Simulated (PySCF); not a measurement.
Order these species by their calculated properties.

Each SMILES stands for a single optimised conformer of the isolated species, non-relativistic unless stated. Electronic properties by PySCF.

The conformers computed, where there is a choice (atom-mapped SMILES and torsion angles):
- `[CH3:1][C:2]([CH3:3])([CH3:4])[CH2:5][CH2:6][SH:7]`: C1–C2–C5–C6 180°, C2–C5–C6–S7 -179°, H–S7–C6–C5 -61°
- `[CH2:1]=[CH:2][CH2:3][O:4][c:5]1[cH:6][cH:7][c:8]([OH:9])[cH:10][cH:11]1`: C1–C2–C3–O4 -148°, C2–C3–O4–C5 70°, C3–O4–C5–C6 0°, H–O9–C8–C7 1°
- `[CH3:1][CH2:2][O:3][C:4](=[O:5])[c:6]1[cH:7][cH:8][cH:9][cH:10][cH:11]1`: C1–C2–O3–C4 82°, C2–O3–C4–O5 2°, O3–C4–C6–C7 176°
- `[CH3:1][O:2][c:3]1[cH:4][cH:5][c:6]([C:7]([CH3:8])=[O:9])[cH:10][cH:11]1`: C1–O2–C3–C4 180°, C5–C6–C7–C8 0°
- `[CH2:1]=[N:2][c:3]1[cH:4][cH:5][c:6]([CH3:7])[cH:8][c:9]1[F:10]`: C1–N2–C3–C4 136°
- `[CH2:1]=[C:2]([O:3][C:4]([F:5])([F:6])[F:7])[CH:8]1[CH2:9][CH2:10]1`: C1–C2–O3–C4 0°, C2–O3–C4–F5 180°, C1–C2–C8–C9 -35°
- `[CH3:1][CH2:2][P@@:3](=[S:4])([CH2:5][OH:6])[C:7]([F:8])([F:9])[F:10]`: C1–C2–P3–S4 -59°, C2–P3–C5–O6 -82°, C2–P3–C7–F8 -175°, H–O6–C5–P3 -57°
- `[CH2:1]=[CH:2][Si-:3]([C:4]#[N:5])[CH2:6][CH3:7]`: C1–C2–Si3–C4 -150°, C2–Si3–C6–C7 -58°
- `[CH3:1][S:2][SiH2:3]/[CH:4]=[CH:5]\[SiH3:6]`: C1–S2–Si3–C4 -60°, S2–Si3–C4–C5 105°
- `[CH2:1]=[C:2]([CH3:3])[Si-:4]([CH3:5])[C:6]#[N:7]`: C1–C2–Si4–C5 -35°, C2–Si4–C6–N7 -121°

The conformers of `O=C1CC[C@@H](c2ccco2)C1` aren't listed.

Question: Rank by HOMO–LUMO gap, highest first (PBE0/pcSseg-1 at GFN2-xTB geometries).
A. `CCOC(=O)c1ccccc1`
B. `COC1=CC=C(C(C)=O)C=C1`
C. `CC(C)(C)CCS`
D. `O=C1CC[C@@H](c2ccco2)C1`
E. `C=CCOc1ccc(O)cc1`

Answer: C (7.33 eV), A (6.26 eV), D (5.92 eV), E (5.56 eV), B (5.44 eV).

Question: Rank by HOMO energy, highest first (PBE0/pcSseg-1 at GFN2-xTB geometries).
A. `O=C1CC[C@@H](c2ccco2)C1`
B. `CCOC(=O)c1ccccc1`
C. `CC(C)(C)CCS`
D. `C=CCOc1ccc(O)cc1`
E. `c1(C)cc(F)c(cc1)N=C`
F. `c1cc(ccc1OC)C(=O)C`

Answer: D (-5.91 eV), E (-6.45 eV), A (-6.56 eV), C (-6.69 eV), F (-6.79 eV), B (-7.60 eV).

Question: Give the two extremes of that set in hartree.

Answer: `CCOC(=O)c1ccccc1`: -0.279 Eh; `C=CCOc1ccc(O)cc1`: -0.217 Eh.

Question: Rank by dipole moment, highest first (PBE0/pcSseg-1 at GFN2-xTB geometries).
A. `C=CCOc1ccc(O)cc1`
B. `COc1ccc(C(C)=O)cc1`
C. `C=C(OC(F)(F)F)C1CC1`
D. `C=Nc1ccc(C)cc1F`
E. `CC[P@@](=S)(CO)C(F)(F)F`
F. `CCOC(=O)c1ccccc1`

Answer: B (3.32 D), C (3.01 D), E (2.79 D), A (2.56 D), F (1.89 D), D (1.57 D).

Question: Give the two extremes of that set in atomic units.

Answer: `C=Nc1ccc(C)cc1F`: 0.62 au; `COc1ccc(C(C)=O)cc1`: 1.31 au.

Question: Rank by smallest rotational constant, lowest first (GFN2-xTB).
A. `CC(C)(C)CCS`
B. `C=C(C)[Si-](C)C#N`
C. `CCOC(=O)c1ccccc1`
D. `CC[P@@](=S)(CO)C(F)(F)F`
E. `C=C[Si-](C#N)CC`
F. `CS[SiH2]/C=C\[SiH3]`

Answer: C (0.539 GHz), D (0.725 GHz), F (0.850 GHz), A (0.937 GHz), B (1.191 GHz), E (1.247 GHz).

Question: Give the two extremes of that set in cm⁻¹.

Answer: `CCOC(=O)c1ccccc1`: 0.0180 cm⁻¹; `C=C[Si-](C#N)CC`: 0.0416 cm⁻¹.

Timing: 11 timed runs behind this (PBE0/pcSseg-1 NMR shielding; inputs of 15 to 21 atoms) needed 28 s to 2.1 min of wall time each (median 49 s), on one thread of various Arm Neoverse and Intel Xeon processors (where recorded). Some hosts were shared with other jobs.
